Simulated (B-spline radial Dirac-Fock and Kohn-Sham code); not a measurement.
**Ionisation of each subshell: Rf⁹²⁺**

System: Rf⁹²⁺ in the configuration [Ne] 3s2 (predicted ground configuration); nuclear rms radius 5.9532 fm (A = 267).

Input file task.json (cfg lists n, l and occupation; rrms is the nuclear radius in fm):

```json
{"items": [{
  "Z": 104,
  "q": 92,
  "cfg": [[1, 0, 2], [2, 0, 2], [2, 1, 6], [3, 0, 2]],
  "A": 267,
  "rrms": 5.9532,
  "do": ["binding"]
}]}
```

Command: `python xray_run.py task.json out`

Level of theory: relaxed Dirac-Fock hole states (ΔSCF) with Breit and QED corrections and a finite nucleus; a radial finite-basis atomic code. The model has no electron correlation. Energies are counted from the vacuum level.

All terms are in eV, carry their sign (relaxation lowers the binding energy) and add up to the binding energy; ⟨r⟩ is the mean radius of the orbital in the initial state.

```
  subshell  −ε (Koopmans)  relaxation    Breit  self-energy  vacuum polarisation  binding energy  ⟨r⟩ (bohr)
    K (1s)       168289.5      -36.29  -714.87      -577.45               175.70        167136.6       0.011
   L1 (2s)        40872.0       -5.09   -91.21      -106.69                31.99         40701.0       0.046
L2 (2p1/2)        40002.0       -8.65  -155.80       -18.35                 6.18         39825.3       0.036
L3 (2p3/2)        32612.2       -4.51   -67.97       -11.22                -0.67         32527.8       0.048
   M1 (3s)        16494.9       -0.35   -23.83       -28.79                 8.76         16450.7       0.114
```

For the deepest level, K (1s), the Breit terms make up -0.428 % of the binding energy, QED -0.240 % and orbital relaxation -0.022 %.

Going to the tabulated ground configuration of the next ion removes an electron from M1 (3s), computed at 16450.7 eV. NIST lists 16400 ± 400 eV as the ionisation energy of this species (theoretical), -50.65 eV from the computed value, within the stated uncertainty.
